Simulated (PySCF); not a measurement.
Intended: C2H2Cl2, charge -1, doublet, at a GFN2-xTB geometry (a state made from the parent by changing its charge; the spin is typed, not shown lowest) (in this run its highest filled SCF level lies above zero, so its values depend strongly on the basis, on diffuse functions most of all), HF/STO-3G in PySCF.

Here is a job for PySCF.
```python
from pyscf import gto, scf

mol = gto.M(
    atom='''
Cl    2.51738228    0.38335657    0.05084460
C     0.47315666   -0.40519263   -0.04298517
C    -0.47155802    0.40285357   -0.07244341
Cl   -2.51803969   -0.38239467   -0.00337676
H     0.66593518   -1.44781262   -0.01866378
H    -0.66435104    1.44549478   -0.09571796
''',
    basis='sto-3g',
    charge=-1,
    spin=1,
    verbose=4,
)

mf = scf.UHF(mol)
mf.max_cycles = 200
mf.conv_tol = 1e-2
mf.kernel()
```

The log (banner, timings and long lists left out):

```
PySCF version 2.14.0

[INPUT] verbose = 4
[INPUT] num. atoms = 6
[INPUT] num. electrons = 49
[INPUT] charge = -1
[INPUT] spin (= nelec alpha-beta = 2S) = 1
[INPUT] symmetry False subgroup None
[INPUT] Mole.unit = angstrom
[INPUT] Symbol           X                Y                Z      unit          X                Y                Z       unit  Magmom
[INPUT]  1 Cl     2.517382280000   0.383356570000   0.050844600000 AA    4.757163060033   0.724438925353   0.096082368913 Bohr   0.0
[INPUT]  2 C      0.473156660000  -0.405192630000  -0.042985170000 AA    0.894136501414  -0.765703098392  -0.081230198718 Bohr   0.0
[INPUT]  3 C     -0.471558020000   0.402853570000  -0.072443410000 AA   -0.891115509642   0.761282915603  -0.136898204430 Bohr   0.0
[INPUT]  4 Cl    -2.518039690000  -0.382394670000  -0.003376760000 AA   -4.758405384885  -0.722621197793  -0.006381151588 Bohr   0.0
[INPUT]  5 H      0.665935180000  -1.447812620000  -0.018663780000 AA    1.258435106913  -2.735969331489  -0.035269432649 Bohr   0.0
[INPUT]  6 H     -0.664351040000   1.445494780000  -0.095717960000 AA   -1.255441516170   2.731589248688  -0.180880729602 Bohr   0.0

nuclear repulsion = 151.996160546827
number of shells = 18
number of NR pGTOs = 90
number of NR cGTOs = 30
basis = sto-3g
ecp = {}

******** <class 'pyscf.scf.uhf.UHF'> ********
method = UHF
initial guess = minao
damping factor = 0
level_shift factor = 0
DIIS = <class 'pyscf.scf.diis.CDIIS'>
diis_start_cycle = 1
diis_space = 8
diis_damp = 0
SCF conv_tol = 0.01
SCF conv_tol_grad = None
SCF max_cycles = 50
direct_scf = True
direct_scf_tol = 1e-13
number electrons alpha = 25  beta = 24
<class 'pyscf.scf.uhf.UHF'> does not have attributes  max_cycles
Set gradient conv threshold to 0.1
init E= -984.30967670397

cycle= 1 E= -984.866333636402  delta_E= -0.557  |g|= 0.179  |ddm|= 2.19
cycle= 2 E= -984.91309535343  delta_E= -0.0468  |g|= 0.0553  |ddm|= 0.459
cycle= 3 E= -984.917440097292  delta_E= -0.00434  |g|= 0.019  |ddm|= 0.132
Extra cycle  E= -984.918287037284  delta_E= -0.000847  |g|= 0.012  |ddm|= 0.0499
converged SCF energy = -984.918287037284  <S^2> = 0.75805984  2S+1 = 2.0080437
```

**Question.** Find the mistake and give the fix.

**Answer.** mf.max_cycles is no attribute (max_cycle is), and conv_tol is loose. The run ends without an error, but with the wrong result: -984.91829 Eh against -984.91897 Eh for the correct input (0.427 kcal/mol). Signs: <S^2> 0.76 in place of 0.77. Mend: drop both lines.
```diff
 mf = scf.UHF(mol)
-mf.max_cycles = 200
-mf.conv_tol = 1e-2
 mf.kernel()
```
